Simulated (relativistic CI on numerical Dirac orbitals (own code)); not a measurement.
Computed by Dirac-Coulomb-Breit CI, KLI orbitals optimised for each configuration, QED by a radiative potential, unscaled Slater integrals (own radial code, finite nucleus).

Configurations in the expansion (outside the closed core [Ar] 3d10): 4s2 4p5, 4s 4p6, 4s2 4p4 4d, 4s2 4p4 4f, 4s 4p5 4d, 4s 4p5 4f, 4p6 4d, 4s2 4p3 4d 4f, 4s 4p4 4d2, 4p6 4f, 4s 4p4 4f2, 4p5 4d 4f, 4s2 4p4 5s, 4p6 5s, 4s2 4p4 5p, 4s2 4p3 4f 5s, 4s 4p4 4d 5s, 4s2 4p4 5d, 4s 4p5 5s, 4s2 4p4 5f, 4s 4p5 5p, 4s2 4p4 5g, 4s 4p5 5d, 4p5 4f 5s, 4s 4p5 5f, 4s2 4p4 6s, 4s 4p5 5g, 4s2 4p3 4d2, 4s2 4p2 4d3, 4s2 4p2 4d2 4f, 4s 4p3 4d3, 4s 4p3 4d2 4f, 4s2 4p2 4d2 5s, 4p5 4d2, 4p4 4d3, 4p4 4d2 4f, 4p4 4d2 5s, 4p5 4d 5s, 4p4 4d 4f 5s, 4p4 4d 5s2, 4s2 4p3 5s2, 4s2 4p2 4d 5s2, 4s2 4p2 4f 5s2, 4s 4p3 4d 5s2, 4s 4p3 4f 5s2. Double excitations out of closed p, d and f shells are left out; levels of such configurations are missing from the list, as are those of other unlisted configurations, and high levels can miss mixing partners. These lack a partner that the ground configuration has and come out too high: 4s2 4p4 5p, 4s2 4p4 5d, 4s 4p5 5s, 4s2 4p4 5f, 4s 4p5 5p.

At this charge energies of transitions that change n are usually good to better than 1 %, and those within a shell (Δn = 0) to a few per cent.

Outline of the computed level scheme of At LI. Lowest level of each configuration: 4s2 4p5 2P°_3/2 at 0.000 eV; 4s2 4p4 4d 4D_3/2 at 189.095 eV; 4s 4p6 2S_1/2 at 335.088 eV; 4s2 4p3 4d2 4F°_3/2 at 387.199 eV.

Some strong electric-dipole decays among the lowest 45 levels: 4s2 4p4 4d 2S_1/2 → 4s2 4p5 2P°_3/2 (6.1e+12 s⁻¹); 4s2 4p4 4d 2D_5/2 → 4s2 4p5 2P°_3/2 (4.2e+12 s⁻¹); 4s2 4p4 4d 2P_3/2 → 4s2 4p5 2P°_3/2 (4.0e+12 s⁻¹); 4s 4p6 2S_1/2 → 4s2 4p5 2P°_3/2 (1.6e+12 s⁻¹); 4s2 4p4 4d 2D_5/2 → 4s2 4p5 2P°_3/2 (1.2e+12 s⁻¹); 4s2 4p4 4d 2P_3/2 → 4s2 4p5 2P°_3/2 (8.2e+11 s⁻¹); 4s2 4p3 4d2 2G°_7/2 → 4s2 4p4 4d 4D_5/2 (3.6e+11 s⁻¹); 4s2 4p3 4d2 2P°_3/2 → 4s2 4p4 4d 4D_3/2 (3.6e+11 s⁻¹).

LS names give the leading component of a level, which can be under half, so a name can repeat, a term be missing and a line seem to break the LS rules.

Run time: the run behind this needed 18 s (wall time) on one thread of AMD EPYC 7R43 (Zen 3). The host was shared with other jobs, which can slow a run.
